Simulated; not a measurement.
Program: an electronic-structure code.

The input (input.yaml):

```yaml
crystal:
  periodic: [false, false, false]
  atoms:
    - { symbol: Hf, position_ang: [0.009941, -0.051437, 0.082241] }
    - { symbol: Cl, position_ang: [-0.059375, -0.347515, 2.493921] }
    - { symbol: Cl, position_ang: [2.123173, -0.270804, -1.022548] }
    - { symbol: O, position_ang: [-1.156807, 1.270145, -0.636476] }
    - { symbol: H, position_ang: [-1.752298, 1.8685, -1.049834] }
    - { symbol: F, position_ang: [-0.837699, -1.670806, -0.448307] }
    - { symbol: F, position_ang: [1.109575, 1.939526, 1.045891] }
    - { symbol: H, position_ang: [1.167991, 1.913692, 1.956015] }
basis:
  gaussian: { orbitals: def2-SVP }
hamiltonian:
  xc: hf
neb:
  order_check: false
  images: 5
  f_tol: 0.03
  max_iterations: 8
  final_atoms:
    - { symbol: Hf, position: [0.45877691, 0.18620554, -0.3552504] }
    - { symbol: Cl, position: [-0.72794545, 0.76148306, 2.8197974] }
    - { symbol: Cl, position: [1.69409893, -0.15009342, -2.36781247] }
    - { symbol: O, position: [-1.0573286, 1.25809902, -0.79323383] }
    - { symbol: H, position: [-1.82201817, 1.77306923, -0.97528496] }
    - { symbol: F, position: [-0.02824175, -1.5628031, 0.25497895] }
    - { symbol: F, position: [1.67370313, 1.07927944, 0.8476373] }
    - { symbol: H, position: [0.41345599, 1.30606124, 2.99007101] }
  initial_path: idpp
```

Run as:

```bash
$ dft run input.yaml --threads 2 --pin off --max-ram 3072MiB --backend cpu --events-out ev --progress --plain --runs-dir out
```

Q: Does this input run?

A: The input was rejected before any iteration.

```
Error: 8 input errors — fix all and re-run
  1. invalid value for `neb.final_atoms`: atom 0 takes position alone, and under basis.gaussian position_ang alone
  2. invalid value for `neb.final_atoms`: atom 1 takes position alone, and under basis.gaussian position_ang alone
  3. invalid value for `neb.final_atoms`: atom 2 takes position alone, and under basis.gaussian position_ang alone
  4. invalid value for `neb.final_atoms`: atom 3 takes position alone, and under basis.gaussian position_ang alone
  5. invalid value for `neb.final_atoms`: atom 4 takes position alone, and under basis.gaussian position_ang alone
  6. invalid value for `neb.final_atoms`: atom 5 takes position alone, and under basis.gaussian position_ang alone
  7. invalid value for `neb.final_atoms`: atom 6 takes position alone, and under basis.gaussian position_ang alone
  8. invalid value for `neb.final_atoms`: atom 7 takes position alone, and under basis.gaussian position_ang alone
```

The run behind this (8 atoms in its input) lasted 0.03 s of wall time on 2 threads of Arm Neoverse V1. The host was shared, and the program was a development build.
